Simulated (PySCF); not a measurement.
Predicted microwave data (PySCF, PBE0-D3(BJ)/def2-SVP geometry optimisation, gas phase) for one isomer of C3H8SSi:

```
Rotational constants : A = 7316, B = 1804, C = 1641 MHz
Dipole components    : |μa| = 0.83 D, |μb| = 0.45 D, |μc| = 0.67 D
Inertial defect      : -41.24 u·Å²
κ                    : -0.94
```

Question: Which structure is it? (One computed conformer of each.)
A. `[CH2:1]=[CH:2][CH2:3][SiH2:4][SH:5]` with C1–C2–C3–Si4 -98°, C2–C3–Si4–S5 62°, C3–Si4–S5–H -50°
B. `[SH:1][SiH:2]1[CH2:3][CH2:4][CH2:5]1` with H–S1–Si2–C3 -158°, S1–Si2–C3–C4 -138°, Si2–C3–C4–C5 22°, C3–C4–C5–Si2 -22°, S1–Si2–C5–C4 133°
C. `[SiH3:1][S:2][CH:3]1[CH2:4][CH2:5]1` with Si1–S2–C3–C4 71°

Answer: B. It is S[SiH]1CCC1, a near-prolate asymmetric top. The candidates at the same level (rigid rotor, commonest isotopes):

```csv
SMILES,A (MHz),B (MHz),C (MHz),μa (D),μb (D),μc (D),Δ (u·Å²),point group,rotor
S[SiH]1CCC1,7316,1804,1641,0.83,0.45,0.67,-41.24,–,near-prolate asymmetric top
[SiH3]SC1CC1,6590,1885,1589,0.86,1.23,0.39,-26.74,C1,asymmetric top
C=CC[SiH2]S,4255,2045,1493,1.61,0.67,0.20,-27.36,C1,asymmetric top
```

`[SiH3]SC1CC1` has A 10 % too low; `C=CC[SiH2]S` has A 42 % too low. No structure here is proved a minimum.

Cost: 3 timed runs behind this (PBE0-D3(BJ)/def2-SVP geometry optimisation; inputs of 13 atoms) took 29 to 96 s of wall time each, on one thread of Arm Neoverse N1 or Arm Neoverse V1. The hosts were shared with other jobs.
